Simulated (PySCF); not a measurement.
Chain-length series, n-germane amino/cyano (end groups after the name). All species are isolated molecules in the gas phase. One relaxed conformer stands for each flexible species; it need not be the lowest. Strings in code marks are SMILES. All members: neutral, multiplicity 1. Level: PBE0-D4/def2-TZVP // PBE0-D3(BJ)/def2-SVP (PySCF). 

```json
[
 {"species": "`N#[C][GeH2][GeH2][GeH2][GeH2][GeH2][NH2]`", "n (atoms other than H)": "8", "1/n": "0.1250", "HOMO–LUMO gap (eV)": "6.27"},
 {"species": "`N#[C][GeH2][GeH2][GeH2][GeH2][NH2]`", "n (atoms other than H)": "7", "1/n": "0.1429", "HOMO–LUMO gap (eV)": "6.51"},
 {"species": "`N#[C][GeH2][GeH2][GeH2][NH2]`", "n (atoms other than H)": "6", "1/n": "0.1667", "HOMO–LUMO gap (eV)": "6.83"},
 {"species": "`N#[C][GeH2][GeH2][NH2]` (C–Ge–Ge–N torsion 171°, Ge–Ge–N–H torsion -70°)", "n (atoms other than H)": "5", "1/n": "0.2000", "HOMO–LUMO gap (eV)": "7.16"},
 {"species": "`N#[C][GeH2][NH2]` (C–Ge–N–H torsion 64°)", "n (atoms other than H)": "4", "1/n": "0.2500", "HOMO–LUMO gap (eV)": "withheld"}
]
```

Question: Fit HOMO–LUMO gap = a + b·x to the 4 complete rows by least squares, with x = 1/n. Give a, b and the rms residual, and predict the withheld value.

Answer: Means of the 4 rows: x̄ = 0.15865, ȳ = 6.6925 eV. Σ(x − x̄)² = 0.003155 and Σ(x − x̄)(y − ȳ) = 0.03753, so b = 11.895 and a = ȳ − b·x̄ = 4.805 eV. The rms residual is 0.027 eV. At x = 0.25 the line gives 7.78 eV, outside the range of the fitted rows. The run for `N#[C][GeH2][NH2]` (C–Ge–N–H torsion 64°) gave 7.39 eV, so the line is off by 0.39 eV, more than twice the rms residual.

Codes: PySCF.
